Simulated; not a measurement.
```yaml
crystal:
  periodic: [false, false, false]
  atoms:
    - {symbol: Ga, position_ang: [1.151870, 2.189251, -1.028151]}
    - {symbol: Ga, position_ang: [0.303687, -2.624803, -0.440956]}
    - {symbol: Ga, position_ang: [0.348830, -1.374059, 2.273015]}
    - {symbol: Ga, position_ang: [-1.804310, 1.809640, -0.803889]}
    - {symbol: P, position_ang: [1.593419, -0.068976, 0.005240]}
    - {symbol: P, position_ang: [-0.020042, 0.923674, 1.299965]}
    - {symbol: P, position_ang: [-0.067446, -0.387702, -1.545529]}
    - {symbol: P, position_ang: [-1.505998, -0.467006, 0.240306]}
basis:
  gaussian: {orbitals: def2-SVP, initial_orbitals: start.molden}
total_charge: 1
magnetization: {spin_polarized: true, initial_magnetization: 1}
hamiltonian: {xc: {name: wB97X-V}}
scf: {omitted_lower_state_checks: [starts]}
output: {orbitals: {seedname: orbitals}}
```

The file start.molden holds the orbitals of an earlier run on this structure, at another level or in another basis.

```sh
$ dft run in.yaml --threads 4 --pin off --events-out ev --progress --plain --max-ram 4787MiB
```

Problem. Does this run fit into the memory that it is given?

Solution. No. It has 200 basis functions, and the program plans for 6 GiB where 5 GiB are given.

The wB97X-V/def2-SVP single point behind this (8 atoms in its input) lasted 2.1 s of wall time on 4 threads of Arm Neoverse V2. The host was shared with other jobs. The program was a development build.
